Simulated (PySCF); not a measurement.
Intended: HCl, charge +1, doublet, geometry from GFN2-xTB (a state made from the parent by changing its charge; the spin is typed, not shown lowest), TPSS/def2-TZVP (PySCF).

Here is a job for PySCF.
```python
from pyscf import gto, scf, dft

mol = gto.M(
    atom='''
Cl   -0.00000000   -0.00000000   -0.07393369
H     0.00000000    0.00000000    1.25687273
''',
    basis='def2-tzvp',
    charge=1,
    spin=1,
    verbose=4,
)

mf = dft.UKS(mol)
mf.xc = ',tpss'
mf.kernel()
```

What the program printed (banner, timings and long lists left out):

```

cycle= 29 E= -433.257770563305  delta_E= -0.00519  |g|= 0.194  |ddm|= 0.0185
cycle= 30 E= -433.243727737418  delta_E= 0.014  |g|= 0.258  |ddm|= 0.0458

cycle= 31 E= -433.259887064243  delta_E= -0.0162  |g|= 0.183  |ddm|= 0.809

cycle= 32 E= -433.258687830877  delta_E= 0.0012  |g|= 0.189  |ddm|= 0.0048

cycle= 33 E= -433.260429034886  delta_E= -0.00174  |g|= 0.18  |ddm|= 0.00709

cycle= 34 E= -433.261254325951  delta_E= -0.000825  |g|= 0.175  |ddm|= 0.00846

cycle= 35 E= -433.262263764332  delta_E= -0.00101  |g|= 0.169  |ddm|= 0.0075

cycle= 36 E= -433.267311580114  delta_E= -0.00505  |g|= 0.134  |ddm|= 0.792

cycle= 37 E= -433.269082679226  delta_E= -0.00177  |g|= 0.12  |ddm|= 0.0147

cycle= 38 E= -433.271752929636  delta_E= -0.00267  |g|= 0.0944  |ddm|= 0.0185

cycle= 39 E= -433.2700904705  delta_E= 0.00166  |g|= 0.111  |ddm|= 0.786

cycle= 40 E= -433.271303245237  delta_E= -0.00121  |g|= 0.0992  |ddm|= 0.00955

cycle= 41 E= -433.268549801473  delta_E= 0.00275  |g|= 0.125  |ddm|= 0.787

cycle= 42 E= -433.272327104799  delta_E= -0.00378  |g|= 0.0878  |ddm|= 0.132

cycle= 43 E= -433.271077170908  delta_E= 0.00125  |g|= 0.102  |ddm|= 0.775

cycle= 44 E= -433.26569943106  delta_E= 0.00538  |g|= 0.146  |ddm|= 0.0321

cycle= 45 E= -433.272240318883  delta_E= -0.00654  |g|= 0.0889  |ddm|= 0.788

cycle= 46 E= -433.257896700605  delta_E= 0.0143  |g|= 0.194  |ddm|= 0.791

cycle= 47 E= -433.263776761013  delta_E= -0.00588  |g|= 0.159  |ddm|= 0.0249

cycle= 48 E= -433.264588670345  delta_E= -0.000812  |g|= 0.154  |ddm|= 0.00409

cycle= 49 E= -433.267264221172  delta_E= -0.00268  |g|= 0.135  |ddm|= 0.0137

cycle= 50 E= -433.262142816677  delta_E= 0.00512  |g|= 0.17  |ddm|= 0.792
SCF not converged.
SCF energy = -433.262142816677 after 50 cycles  <S^2> = 0.7501044  2S+1 = 2.0001044
```

Question: Diagnose this run.

Answer: A comma was put ahead of the name, which keeps the correlation part alone. The run doesn't converge: `SCF not converged.`. Mend: 'tpss'.
```diff
 mf = dft.UKS(mol)
-mf.xc = ',tpss'
+mf.xc = 'tpss'
 mf.kernel()
```
The mended run converges to -460.37379 Eh.
